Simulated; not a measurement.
**Worked example: the step energy**

An elementary step of CH8OSi2, closed shell (CH₈OSi₂ ([CH3][SiH]([OH])[SiH3]) → Si₂H₄O ([O][SiH][SiH3]) + CH₄; Si–C, O–H broken or loosened, C–H formed or tightened). “Start” and “end” are the PBE0-D4/def2-TZVP structures reached by relaxing down either side of its saddle point, with the molecules still in contact.

Program: an electronic-structure code. Basis: def2-TZVPP and def2-QZVPP. Cores are frozen in the correlated methods.

Energies in eV:

| quantity | end | start |
| --- | --- | --- |
| Hartree–Fock, triple zeta (X = 3) | -18920.25053 | -18922.22218 |
| Hartree–Fock, quadruple zeta (X = 4) | -18920.91115 | -18922.87308 |
| MP2 correlation, X = 3 | -18.62173 | -18.34297 |
| MP2 correlation, X = 4 | -19.96289 | -19.70337 |
| CCSD(T) correlation, X = 3 | -20.77393 | -20.51582 |

Question: Work out the step energy at the basis limit: extrapolate Hartree–Fock as E(X) = E∞ + A exp(−7.88 √X) and the MP2 correlation as E(X) = E∞ + B X^−2.97 (the exponents that Neese and Valeev fitted for def2-TZVPP and QZVPP), then add CCSD(T) − MP2 in triple zeta.

Answer: Each step is linear, so take the differences first (end − start): Hartree–Fock 1.97165 (X = 3) and 1.96193 (X = 4); MP2 correlation -0.27876 and -0.25952; CCSD(T) correlation -0.25811.
Two points give E∞ = E(4) + w [E(4) − E(3)], with w = 1/(exp(7.88 (2 − √3)) − 1) = 0.1377 for Hartree–Fock and w = 1/((4/3)^2.97 − 1) = 0.7407 for the correlation.
Hartree–Fock: 1.96193 + 0.1377 × (-0.00972) = 1.9606 eV.
MP2 correlation: -0.25952 + 0.7407 × 0.01924 = -0.2453 eV.
CCSD(T) − MP2: -0.25811 − (-0.27876) = 0.0207 eV.
Sum: 1.9606 + (-0.2453) + 0.0207 = 1.7360 eV, or 40.03 kcal/mol. Plain CCSD(T) in triple zeta gives 1.7135 eV, so the larger basis shifts the result by 0.0225 eV.

The T1 diagnostic stays at or below 0.018.

Labels in which every atom is bracketed show which atoms are joined, not bond orders.

For scale, one of the runs: CCSD(T)/def2-TZVPP, 258 basis functions (an equivalent command: `dft run in.yaml --threads 4`). Time: 110 s of wall clock on 4 CPU threads; the host was shared. Peak host memory: 5.6 GiB.
